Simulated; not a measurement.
```yaml
crystal:
  periodic: [false, false, false]
  atoms:
    - {symbol: W, position_ang: [-0.213114, -0.221027, -0.249833]}
    - {symbol: S, position_ang: [-0.225139, -0.190395, 2.250365]}
    - {symbol: C, position_ang: [0.913753, 0.977515, 2.679966]}
    - {symbol: N, position_ang: [1.703927, 1.789022, 3.018312]}
    - {symbol: C, position_ang: [-0.240722, -0.287458, -2.289647]}
    - {symbol: O, position_ang: [-0.253818, -0.323030, -3.449517]}
    - {symbol: C, position_ang: [1.870788, -0.147692, -0.253012]}
    - {symbol: O, position_ang: [3.023973, -0.095785, -0.251614]}
    - {symbol: C, position_ang: [-2.290196, -0.289655, -0.234165]}
    - {symbol: O, position_ang: [-3.445481, -0.339636, -0.241123]}
    - {symbol: C, position_ang: [-0.153614, 1.862718, -0.289741]}
    - {symbol: O, position_ang: [-0.109597, 3.016081, -0.308929]}
    - {symbol: C, position_ang: [-0.269040, -2.297541, -0.197144]}
    - {symbol: O, position_ang: [-0.311712, -3.453106, -0.183906]}
basis:
  gaussian: {orbitals: def2-TZVPD, initial_orbitals: start.molden}
magnetization: {spin_polarized: true, initial_magnetization: 1}
hamiltonian: {xc: pbe0, dispersion: d4}
scf: {omitted_lower_state_checks: [starts]}
output: {orbitals: {seedname: orbitals}}
```

The file start.molden holds the orbitals of an earlier run on this structure, at another level or in another basis.

```sh
$ dft run in.yaml --threads 4 --pin off --events-out ev --progress --plain --max-ram 6963MiB
```

**Question.** Does this run fit into the memory that it is given?

**Answer.** No. It has 548 basis functions, and the program plans for 10 GiB where 7 GiB are given.

Run time: the PBE0-D4/def2-TZVPD single point behind this (14 atoms in its input) lasted 30 s of wall time on 4 threads of Arm Neoverse V1. The host was shared, so the time is rough. The program was a development build.
